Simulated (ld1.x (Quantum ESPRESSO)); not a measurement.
## Logarithmic derivatives: Ag, TM

- Element: Ag (Z = 47)
- Generator: ld1.x (Quantum ESPRESSO) 7.5
- Type: norm-conserving Troullier–Martins (Kleinman–Bylander form)
- Functional: PBE
- Relativity: scalar-relativistic
- Frozen core: [Kr]
- Valence charge: 11
- Reference configuration: 4d10 5s1 5p0
- Partial waves: 5s (bound): rc 2.10 bohr; 5p (bound, empty): rc 3.40 bohr; 4d (bound): rc 1.75 bohr
- Local potential: the d channel
- Core correction: none

The phase is arctan(r·u′/u) with u = r·R(r), unwrapped; energies in Ry, scanned from -3 to 5 Ry. A pole is an energy at which the radial function vanishes at the test radius. The pseudo phase is shifted by a multiple of π to meet the all-electron one at the reference energy, and phase errors are pseudo minus all-electron; the curves can meet again beyond the range given. Levels narrower than the energy grid can be missing from the lists of poles. Where the grid stepped over a known ghost or core level, its pole and its step of π were put in at the level’s energy.

```tsv
channel	radius (bohr)	reference energy (Ry)	poles, all-electron	poles, pseudo	unbroken range about the reference energy with phases within 0.05 rad	phase error 1 Ry above the reference energy (rad)
s	3.69	-0.32	0.16, 3.90	0.16, 3.31	below 1.3	-0.006
p	3.69	-0.05	0.86, 4.79	-2.33, 0.85, 4.34	-2.3 to 2.0	-0.003
d	3.69	-0.55	-0.51, 2.20	-0.51, 2.21	below 3.8	+0.002
```

Note: ghost states, extra bound levels that the all-electron valence spectrum of the same l lacks: s at -114.6 eV, p at -31.8 eV. A true bound ghost makes a file unfit for plane-wave use.

Phases in the p channel:

```tsv
E (Ry)	all-electron	pseudo
-3.00	1.409	4.550
-2.52	1.393	4.533
-2.04	1.370	1.371
-1.56	1.336	1.337
-1.08	1.278	1.278
-0.60	1.139	1.139
-0.12	0.409	0.409
0.36	-1.291	-1.292
0.84	-1.564	-1.566
1.32	-1.686	-1.692
1.80	-1.824	-1.848
2.28	-2.217	-2.425
2.76	-3.939	-4.205
3.24	-4.463	-4.536
3.72	-4.596	-4.640
4.20	-4.660	-4.699
4.68	-4.704	-4.745
```

The calculation behind this took 1.9 s of wall time on one thread (processor not recorded).
